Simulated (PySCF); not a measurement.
Compound: C3H9SeSi2 (doublet state).
Z-matrix (Å and degrees, GFN2-xTB geometry), rows numbered from 1:
```
C 
C   1  1.3231
C   2  1.4780  1  124.42
Si  3  1.9264  2  110.65  1   100.28
Si  4  2.3718  3  105.09  2    59.38
Se  4  2.1884  3  113.40  2   176.19
H   1  1.0763  2  122.15  3  -178.81
H   1  1.0779  2  121.41  3     2.09
H   2  1.0840  1  120.02  3   177.73
H   3  1.0896  2  111.04  1  -138.99
H   3  1.0894  2  110.75  1   -18.77
H   4  1.4680  3  107.37  2   -56.58
H   5  1.4610  4  106.79  3   -76.46
H   5  1.4570  4  109.96  3   164.05
H   5  1.4609  4  109.49  3    42.35
```

The species is `C=CC[Si@@H]([SiH3])[Se]` [radical].

Method used: PySCF 2.14.0, UKS B3LYP, def2-TZVP with uncontracted s and p shells and three added tight s functions on Se, pcH-1 on C H Si, non-relativistic, mean-field spin-orbit, GIAO. Geometry: GFN2-xTB, one conformer, isolated molecule. Scalar relativity, which matters for contact couplings of copper and heavier atoms, is left out. Couplings are sensitive to structure, and on GFN2-xTB geometries they can be far from those on DFT ones, by a factor of two or more for some ions and for spin on atoms past the first row.

Output of the driver script. Atoms in this output count from 0.

```
UKS, coarse grid
  cycle   1  E = -3100.25992004  |g| = 1.47e+00
  cycle   2  E = -3100.25116332  |g| = 5.85e-01
  cycle   3  E = -3100.29735259  |g| = 3.18e-01
  cycle   4  E = -3100.34167386  |g| = 7.22e-02
  cycle   5  E = -3100.34390087  |g| = 1.91e-02
  cycle   6  E = -3100.34405797  |g| = 9.83e-03
  cycle   7  E = -3100.34411722  |g| = 1.60e-03
  cycle   8  E = -3100.34412320  |g| = 1.11e-03
  cycle   9  E = -3100.34412476  |g| = 4.95e-04
UKS, final grid
  cycle   1  E = -3100.34411142  |g| = 5.54e-04
  cycle   2  E = -3100.34411197  |g| = 7.62e-04
  cycle   3  E = -3100.34411242  |g| = 2.43e-04
  cycle   4  E = -3100.34411320  |g| = 2.36e-04
  cycle   5  E = -3100.34411431  |g| = 1.65e-04
  cycle   6  E = -3100.34411506  |g| = 1.05e-04
  cycle   7  E = -3100.34411521  |g| = 4.14e-05
  cycle   8  E = -3100.34411522  |g| = 2.38e-05
E = -3100.34411522 Eh   <S^2> = 0.7534 (exact 0.7500)
g shifts (ppm)      1          2          3
  rmc          -221       -221       -221
  gc            -32         28         52
  oz_so         372     144858    1493844
  total         120     144670    1493684
hyperfine (MHz)  atom isotope    a_iso     a_fc   dipolar eigenvalues
    0   13C       0.86       0.86     -1.16     -0.83      1.99
    1   13C      -1.41      -1.41     -0.97     -0.08      1.05
    2   13C      13.63      13.63     -3.01     -2.68      5.69
    3  29Si      35.15      35.15     -3.70      1.10      2.60
    4  29Si     -74.36     -74.36    -24.21     11.52     12.69
    5  77Se     -40.88     -40.88   -364.56   -362.66    727.22
    6    1H      -0.49      -0.49     -0.74     -0.37      1.11
    7    1H      -0.55      -0.55     -0.63      0.04      0.59
    8    1H       0.47       0.47     -0.96     -0.43      1.40
    9    1H      -2.19      -2.19     -1.78     -0.70      2.48
   10    1H       0.25       0.25     -2.28     -0.21      2.49
   11    1H      24.07      24.07     -1.84     -1.12      2.96
   12    1H      31.75      31.75     -1.92     -0.23      2.14
   13    1H      -3.91      -3.91     -2.44     -0.55      2.99
   14    1H       2.20       2.20     -1.75     -0.60      2.36
```

Find the weak point of this converged calculation.

The largest g shift is +1.494, past the limit of 0.4 at which the run flags a species with elements past argon. The orbital-Zeeman/spin–orbit term is second order, a sum of spin–orbit matrix elements over excitation energies, so it grows and becomes less reliable as an excited state comes close; a shift this large should be checked with a method that treats spin–orbit coupling variationally or among several states. The contact and dipolar couplings don't rest on that expansion, but they belong to the state that the SCF found, and a close-lying state with the spin in another orbital would have other couplings; no stability test was run. The run left out the spin–orbit part of the hyperfine coupling.

Where is the spin in this solution (atoms counted from 1)?

The Mulliken spin populations are largest on Se6 (+0.88) and Si5 (+0.09). No atom but Se6 exceeds +0.15. The unrestricted determinant has ⟨S²⟩ = 0.7534 (exact 0.7500), so spin contamination is small. 

Average a_iso over equivalent nuclei, turn it into first-order splittings with g = 2.0023, and give the multiplets for abundant isotopes (0.05 mT or more).

| nuclei (from 1) | isotope | I | position | a_iso (MHz) | \|a\| (mT) | splits into |
| --- | --- | --- | --- | --- | --- | --- |
| H12 | 1H | 1/2 | 2 bonds from Se6 | 24.1 | 0.86 | 1:1 doublet |
| H13/H14/H15 | 1H | 1/2 | 3 bonds from Se6 | 10.0 | 0.36 | 1:3:3:1 quartet |
| H10 | 1H | 1/2 | 3 bonds from Se6 | -2.2 | 0.08 | 1:1 doublet |

Class means assume fast exchange of nuclei equivalent by connectivity; if that motion is slow, each nucleus keeps its own coupling. The three 1H nuclei of mean +10.0 MHz run from -3.9 to 31.8 MHz in the frozen geometry.

Timing: the PySCF run behind this (15 atoms in its input) took 3.4 min (wall time) on one thread of Arm Neoverse V1, with a peak memory of 1.4 GiB. The host was shared with other jobs, which can slow a run.
